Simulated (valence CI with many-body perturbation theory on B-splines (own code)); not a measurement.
# Pd¹⁴⁺: what the settings do

Computed by configuration interaction combined with many-body perturbation theory (CI+MBPT): four valence electrons over a frozen Dirac-Fock core [Ar] 3d10, radial functions for each j: 6 s, 6 p, 5 d, 3 f, 1 g, with the one-electron correlation potential Σ1, the two-electron term Σ2, the three-electron term Σ3, Breit, model QED; selected CI, second order for the rest, scaled by the run's own slope (own B-spline code, finite nucleus).

No measured levels were compared; by estimate levels hold to about 250 cm⁻¹ or 0.2 % of their energy and the worst to 1 %, as in measured heavy ions of charge 2 to 7; those with d or f electrons hold less well.

The reference run has the lowest level 4s2 4p2 3P_0 and an ionisation energy of 343.363 eV. Its largest variational space holds 10008 state functions.

Names give the largest LS component (configuration and term), which can be under half, so a name can repeat, a term be missing and a line seem to break the LS rules; names also repeat where a configuration has a term twice.

Changed runs:
A. hole-hole ladder in Σ2 on → off
B. highest l in the core sums 6 → 5
C. box radius (bohr) 7.6405 → 11.46
D. factor on the speed of light 1 → 0.9 (bad on purpose)

Excitation energies of the reference run in cm⁻¹, and shifts in cm⁻¹:

```tsv
Level	Reference	A	B	C	D
4s2 4p2 3P_1	36815	-17	+6.0	-0.1	+11837
4s2 4p2 3P_2	50076	-2.2	+5.9	-0.1	+12465
4s2 4p2 1D_2	98376	+0.1	+11	-0.1	+24189
4s2 4p2 1S_0	134702	+58	+10	0	+23908
4s 4p3 5S°_2	286065	-92	+56	-0.4	+21180
4s 4p3 3D°_1	344187	-22	+47	-0.3	+19366
4s 4p3 3D°_2	349302	-33	+50	-0.3	+24255
4s 4p3 3D°_3	363858	-38	+52	-0.3	+27966
4s 4p3 3P°_0	394909	+10	+52	-0.2	+27998
4s 4p3 3P°_1	400487	+2.2	+52	-0.3	+29737
4s 4p3 3P°_2	405831	-5.9	+48	-0.3	+29572
4s 4p3 1D°_2	448473	+1.2	+42	-0.4	+34730
Ionisation energy (eV)	343.363	-0.014	+0.010	-0.00011	+1.529
```

Cost: 5 timed runs behind this took 21 to 23 s of wall time each (median 22 s), on one thread of Intel Xeon 6975P-C (Granite Rapids). The hosts were shared with other jobs.
